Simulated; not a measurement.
Pr3+, 56 electrons, occupied as [Xe] 4f1.5 5d0.5 (fractional occupations, a model configuration).

All-electron calculation, Dirac Kohn-Sham, BLYP, spin-unpolarised, spherical densities, finite nucleus; open shells fill j = l - 1/2 first; Fermi nuclear charge, rms radius 4.8919 fm. Program: a radial shooting solver on a logarithmic mesh with Libxc functionals.

Energy parts (Ry):
part                       energy
total                 -18482.8098
kinetic                19879.9185
electron-nucleus      -44960.3575
Hartree                 7030.2126
exchange-correlation    -432.5834

Orbitals (lengths in bohr, moments of r in powers of bohr):
orbital  occ.  eigenvalue (Ry)      <r>      <r^4>  small-component weight
1s1/2       2        -3073.211  0.02409  1.645e-06                4.78e-02
2s1/2       2        -496.3221   0.1026  0.0002691                1.04e-02
2p1/2       2        -469.2565  0.08605  0.0001688                1.05e-02
2p3/2       4        -433.8042  0.09236  0.0002122                9.80e-03
3s1/2       2        -109.1329   0.2721    0.01088                3.21e-03
3p1/2       2        -97.61486   0.2618    0.01008                3.15e-03
3p3/2       4        -90.59491   0.2741    0.01198                2.97e-03
3d3/2       4        -70.47429   0.2453   0.009077                2.85e-03
3d5/2       6        -68.96182   0.2491   0.009577                2.80e-03
4s1/2       2        -23.70623   0.6206     0.2747                1.00e-03
4p1/2       2        -19.38706   0.6377     0.3196                9.33e-04
4p3/2       4        -17.85827   0.6651     0.3777                8.73e-04
4d3/2       4        -10.75205   0.7147     0.5680                7.27e-04
4d5/2       6        -10.48111   0.7244     0.5990                7.11e-04
4f5/2     1.5         -2.42598   0.9735      3.472                3.99e-04
4f7/2       0         -2.39491   0.9818      3.602                3.94e-04
5s1/2       2         -4.93527    1.454      8.162                2.31e-04
5p1/2       2         -3.71424    1.610      12.76                1.89e-04
5p3/2       4         -3.47488    1.684      15.23                1.75e-04
5d3/2     0.5         -1.83079    2.262      54.23                9.72e-05
5d5/2       0         -1.80495    2.292      57.00                9.49e-05
6s1/2       0         -1.59862    3.304      204.2                5.42e-05
6p1/2       0         -1.28231    3.748      341.4                4.42e-05
6p3/2       0         -1.23551    3.870      387.5                4.23e-05

The highest occupied level is 5d3/2 at -24.909 eV. The configuration is held as typed, so some empty levels lie below it. The electron density at the nucleus is 4.171e+05 e/bohr^3. Summed over all electrons, <r^2> = 39.41 bohr^2, which gives a Langevin (diamagnetic) susceptibility term of -31.2 x 10^-6 cm^3/mol. The density falls to 0.001 e/bohr^3 at r = 3.54 bohr.

The run behind this needed 0.12 s on one thread (processor not recorded).
